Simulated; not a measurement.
Reactions of BGeH5S (`B[S][GeH3]`).

Isolated molecules relaxed with PBE0-D4/def2-TZVP; ΔE leaves out vibrations. CCSD(T)/CBS adds triple-zeta CCSD(T) − MP2 to the extrapolated MP2 energy (def2 sets, frozen cores). This one scheme is used for every species, atoms too. No spin–orbit coupling; open shells (•) take unrestricted orbitals. Spin–orbit coupling would lower the free atoms: a little for B, S; clearly for Ge. For Ge outer-core shells are correlated without core-valence functions, so the limit isn't a true one: a few kJ/mol of doubt a bond, and 10 to 20 or more in all where bonds break to atoms. Scalar relativity is left out up to krypton. Each species was taken in one conformer, which may not be the lowest.

Problem. Order these by ΔE at CCSD(T)/CBS, lowest first. (Best estimate.)
A. `B[S][GeH3]` → `[BH2]`• + `[S][GeH3]`•
B. `B[S][GeH3]` + `CO[SiH]([SiH3])Cl` → `BO[SiH]([SiH3])Cl` + `C[S][GeH3]`
C. `B[S][GeH3]` + `N=CO` → `BN=CO` + `[SH][GeH3]`
D. `B[S][GeH3]` → B• + Ge• + 5 H• + S•
E. `B[S][GeH3]` + `CCO` → `CC[O][GeH3]` + `BS`
F. `B[S][GeH3]` + `BN` → `B[NH][GeH3]` + `BS`
G. `B[S][GeH3]` + `N[SiH2]F` → `BN[SiH2]F` + `[SH][GeH3]`
H. `B[S][GeH3]` → `BS` + `[GeH2]`

Solution. B (-76.4 kJ/mol), G (-34.6 kJ/mol), C (-6.8 kJ/mol), E (+16.9 kJ/mol), F (+40.6 kJ/mol), H (+209.5 kJ/mol), A (+486.9 kJ/mol), D (+2381.7 kJ/mol).

Largest T1 diagnostic: 0.015, for `BN=CO`.

Wall-clock times of runs on species here (3 to 12 atoms): PBE0-D4/def2-TZVP relaxation (17 runs), 2.3 to 97 s each; PBE0-D4/def2-TZVP vibrational analysis (16 runs), 1.7 s to 3.2 min each. They ran on 2 to 4 threads of various AMD EPYC and Arm Neoverse processors (where recorded). Some hosts were shared with other jobs. The program was a development build.
